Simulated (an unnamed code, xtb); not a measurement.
**Two conformers of C3H9Al**

We compare X, `C[CH2][AlH][CH3]`, a singlet, with Y, `C[CH2][AlH][CH3]`, a singlet. Both are isolated molecules in the gas phase, relaxed with PBE0-D4/def2-SVP.

X (Å):

```xyz
13

C    -1.6032   -0.0895   -0.7581
C    -2.1023    0.1987    0.6570
C    -1.7451    2.0739    3.4965
Al   -1.1961    1.6208    1.6709
H    -0.5423   -0.3883   -0.7651
H    -1.6805    0.7973   -1.4080
H    -2.1684   -0.8989   -1.2499
H    -2.0585   -0.7184    1.2772
H    -3.1813    0.4502    0.6429
H     0.0123    2.4300    1.0044
H    -2.5855    1.4663    3.8678
H    -0.9046    1.9499    4.2020
H    -2.0419    3.1352    3.5665
```

Y (Å):

```yaml
atoms:
  - { symbol: C, position_ang: [-0.5889, -1.5840, -1.8606] }
  - { symbol: C, position_ang: [-0.1715, -0.7874, -0.6252] }
  - { symbol: C, position_ang: [-2.7896, 1.3759, -1.2184] }
  - { symbol: Al, position_ang: [-1.2399, 0.8000, -0.1664] }
  - { symbol: H, position_ang: [-1.6188, -1.9674, -1.7735] }
  - { symbol: H, position_ang: [-0.5615, -0.9684, -2.7747] }
  - { symbol: H, position_ang: [0.0623, -2.4555, -2.0425] }
  - { symbol: H, position_ang: [-0.1595, -1.4395, 0.2702] }
  - { symbol: H, position_ang: [0.8813, -0.4552, -0.7159] }
  - { symbol: H, position_ang: [-0.8185, 1.6496, 1.1208] }
  - { symbol: H, position_ang: [-2.6492, 2.4042, -1.5958] }
  - { symbol: H, position_ang: [-3.6997, 1.4069, -0.5939] }
  - { symbol: H, position_ang: [-2.9988, 0.7270, -2.0836] }
```

Task: Estimate E(Y) − E(X) at the level CCSD(T)/def2-SVP + ΔMP2/def2-TZVPP.

Result: CCSD(T)/def2-SVP + ΔMP2/def2-TZVPP gives E(Y) − E(X) = −0.15 kcal/mol, slightly favouring structure Y, which is too small a margin to settle the true order.

The same difference at several levels:

```json
{"level": "PBE0-D4/def2-SVP", "geometry": "PBE0-D4/def2-SVP", "E(Y) − E(X) (kcal/mol)": "−0.19", "departure from the last row (kcal/mol)": "−0.04", "job, with rough time for the two": "optimisation, 2.8 min"}
{"level": "HF/def2-SVP", "geometry": "PBE0-D4/def2-SVP", "E(Y) − E(X) (kcal/mol)": "+0.05", "departure from the last row (kcal/mol)": "+0.20", "job, with rough time for the two": "part of the CCSD(T) run"}
{"level": "MP2/def2-SVP", "geometry": "PBE0-D4/def2-SVP", "E(Y) − E(X) (kcal/mol)": "−0.12", "departure from the last row (kcal/mol)": "+0.03", "job, with rough time for the two": "part of the CCSD(T) run"}
{"level": "CCSD(T)/def2-SVP", "geometry": "PBE0-D4/def2-SVP", "E(Y) − E(X) (kcal/mol)": "−0.11", "departure from the last row (kcal/mol)": "+0.04", "job, with rough time for the two": "single point"}
{"level": "CCSD(T)/def2-SVP + ΔMP2/def2-TZVPP", "geometry": "PBE0-D4/def2-SVP", "E(Y) − E(X) (kcal/mol)": "−0.15", "departure from the last row (kcal/mol)": "", "job, with rough time for the two": "single point, 22 s"}
```

The largest departure from CCSD(T)/def2-SVP + ΔMP2/def2-TZVPP is that of HF/def2-SVP, 0.20 kcal/mol. Levels run at GFN2-xTB geometries aren't shown. The last row adds to CCSD(T) the change of the MP2 difference between the two basis sets, here −0.04 kcal/mol.

With harmonic frequencies from PBE0-D4/def2-SVP (ideal gas, rigid rotor, one conformer each, 298.15 K, 1 atm): on the last row, ΔE + ΔZPE = −0.09 kcal/mol. A mode under 50 cm⁻¹ makes harmonic enthalpies and free energies unreliable, so none is given.

The correlated steps freeze 8 core orbitals. Programs: unnamed code; the last row on 2 threads of Arm Neoverse V2 on a shared host.

Run times: on 2 threads of Arm Neoverse V2. The machines were shared, so the times are rough. The unnamed code was a development build.
